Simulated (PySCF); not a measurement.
# Dipole moment and polarisability of 7-fluoro-1H-indole

7-fluoro-1H-indole, C₈H₆FN.
Cartesian coordinates in Å at the PBE0-D3(BJ)/def2-SVP level; atoms count from 1:
```
atom  x, y, z in Å
F1    -0.3744    2.5668   -0.6631
C2    -0.6131    1.2605   -0.4982
C3    -1.8927    0.7844   -0.3024
C4    -2.1092   -0.5987   -0.1306
C5    -1.0620   -1.5052   -0.1525
C6     0.2474   -1.0282   -0.3518
C7     1.5433   -1.6376   -0.4338
C8     2.4501   -0.6295   -0.6440
N9     1.7972    0.5768   -0.6991
C10    0.4571    0.3645   -0.5241
H11   -2.7212    1.4947   -0.2839
H12   -3.1308   -0.9530    0.0230
H13   -1.2471   -2.5729   -0.0177
H14    1.7741   -2.6968   -0.3469
H15    3.5311   -0.6793   -0.7607
H16    2.2249    1.4795   -0.8426
```

Level: CAM-B3LYP/def2-SVPD (PySCF), static field, nuclei fixed, core orbitals frozen in the response. The polarisability tensor in these axes (au):

```
x   132.99  -5.06  -8.25
y    -5.06 105.30  -4.74
z    -8.25  -4.74  56.88
```

What are the eigenvalues, a third of the trace, and Δα (Δα² = ½Σ(αi − αj)² over the three pairs)?

Principal values 55.45, 105.14 and 134.59 au; mean 98.39 au = 14.58 Å³ = 16.22 × 10⁻⁴⁰ C²·m²/J; Δα = 69.28 au (70 % of the mean).

What is the dipole moment, and where does it point?

(1.60, -0.26, -0.15) D, 1.63 D in size, pointing from the negative to the positive side. Measured along this direction, the outermost atoms are H12 and H11 at the negative end and H15 at the positive end.

Rayleigh depolarisation ratio (linearly polarised light, static tensor)?

ρ = 3Δα²/(45ᾱ² + 4Δα²) = 14399.9/(435644 + 19199.9) = 0.0317.

Find the Langevin capture rate constant for NO+ (29.998 u) meeting this molecule (135.048 u), k = 2.342 × 10⁻⁹ cm³/s × √(α in Å³ / reduced mass in u).

The reduced mass is 24.55 u, so k = 1.81 × 10⁻⁹ cm³/s. The formula leaves out the permanent dipole, which adds to the capture rate.

How large is μ²/3kT at 400 K beside α?

In Gaussian units μ²/3kT = 15.95 Å³ against 14.58 Å³, a ratio of 1.09; the Debye molar polarisation (4π/3)N_A(α + μ²/3kT) is 77.0 cm³/mol, leaving out the vibrational part.

Refractivity n − 1 of an ideal gas of it at 350 K and 1 atm, from the electronic α?

N = p/kT = 2.0968 × 10¹⁹ cm⁻³, so n − 1 = 2π × N × 14.58 × 10⁻²⁴ cm³ = 1921 × 10⁻⁶ at long wavelengths.

Molar refractivity from α?

Lorentz–Lorenz: R = (4π/3)N_A α = 2.5225 cm³/(mol·Å³) × 14.58 Å³ = 36.8 cm³/mol, in the limit of long wavelengths.

Geometry: PBE0-D3(BJ)/def2-SVP; no solvent, vibrations or thermal averaging.

Cost: the TDDFT CAM-B3LYP/def2-SVPD run behind this (16 atoms in its input) took 74 s of wall time on one thread (processor not recorded).
